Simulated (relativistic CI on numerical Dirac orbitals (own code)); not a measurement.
# What each ingredient does to the levels of Fl LXXVIII

Base calculation: Dirac-Coulomb-Breit CI, separate exchange-only KLI orbitals for each configuration, model QED (radiative potential, 1s self-energy scaled to tabulated hydrogen-like ionisation energies up to Z = 110 and extrapolated), unscaled Slater integrals.

Configurations in the expansion (outside the closed core [Ar] 3d10): 4s²4p⁶4d, 4s²4p⁶4f, 4s²4p⁵4d², 4s²4p⁵4d4f, 4s4p⁶4d², 4s4p⁶4d4f, 4s²4p⁶5s, 4s²4p⁶5p, 4s²4p⁵4d5s, 4s²4p⁶5d, 4s²4p⁶5f, 4s²4p⁶5g, 4s²4p⁵4d5p, 4s4p⁶4f5s, 4p⁶4d²4f, 4s²4p⁶6s, 4s²4p⁵4d5d, 4p⁶4d³, 4p⁵4d⁴, 4p⁵4d³4f, 4p⁶4d4f², 4p⁶4f³, 4p⁵4d²4f², 4p⁵4d4f³, 4p⁶4f²5s, 4s4p⁶4f², 4s4p⁵4f³, 4s4p⁶4f5p, 4s4p⁵4f²5p, 4p⁶4f²5p. Double excitations out of closed p, d and f shells are left out; levels of such configurations are missing from the list, as are those of other unlisted configurations, and high levels can miss mixing partners. These lack a partner that the ground configuration has and come out too high: 4s²4p⁵4d5s, 4s²4p⁵4d5p, 4s²4p⁵4d5d, 4s²4p⁶5d, 4s²4p⁶5f.

Variants: (1) configuration mixing switched off; (2) only the first 3 configurations. Shifts of the energy above 4s²4p⁶4d ²D3/2, in eV, for the lowest level and the first level of each name with at least 55 % of one term (blank where a level changes its place among those of its configuration and J or its character, or is not in the variant):

```csv
Level,Base,Δ(1),Δ(2)
4s²4p⁶4d ²D3/2,0.000,0.000,0.000
4s²4p⁶4d ²D5/2,178.881,+0.010,+0.010
4s²4p⁵4d² ⁴D°1/2,314.153,-2.436,-2.436
4s²4p⁵4d² ⁴G°9/2,487.206,-2.139,-2.139
4s²4p⁵4d² ²H°11/2,495.572,-2.069,-2.069
4s²4p⁵4d² ²G°9/2,510.429,-2.324,-2.324
4s²4p⁵4d² ²P°1/2,543.415,-2.250,-2.250
4s²4p⁶4f ²F°5/2,572.759,-26.433,-2.210
4s²4p⁶4f ²F°7/2,601.801,+1.946,-2.064
4s²4p⁵4d² ⁴G°11/2,665.096,-2.076,-2.076
4s²4p⁵4d4f ⁴G5/2,834.789,-2.422,
4s²4p⁵4d4f ⁴D1/2,853.706,-2.303,
```

At this charge energies of transitions that change n are usually good to better than 1 %, and those within a shell (Δn = 0) to a few per cent.

Ionisation energy from the two ground configurations alone: base 6194.46 eV.

LS names give the leading component of a level, which can be under half, so a name can repeat, a term be missing and a line seem to break the LS rules.

Timing: 3 timed runs behind this needed 0.12 to 13 s of wall time each, on one thread of Arm Neoverse V2. The hosts were shared with other jobs, which can slow a run.
